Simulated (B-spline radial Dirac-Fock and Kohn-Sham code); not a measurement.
These are calculated numbers from a radial B-spline solver; the model is multi-electron Dirac-Fock with separately optimised hole states, Breit and Lamb-shift corrections added in first order. Free neutral atoms.

Q: Order these X-ray lines by photon energy, lowest first.
A. Cd Lℓ
B. Zr Lγ2
C. Cd Lβ3
D. Bi Mα1
E. Tc Lγ3
F. Ac Mβ

A: D (2425.2 eV), B (2507.7 eV), A (2765.1 eV), E (3009.1 eV), F (3055.0 eV), C (3405.3 eV).
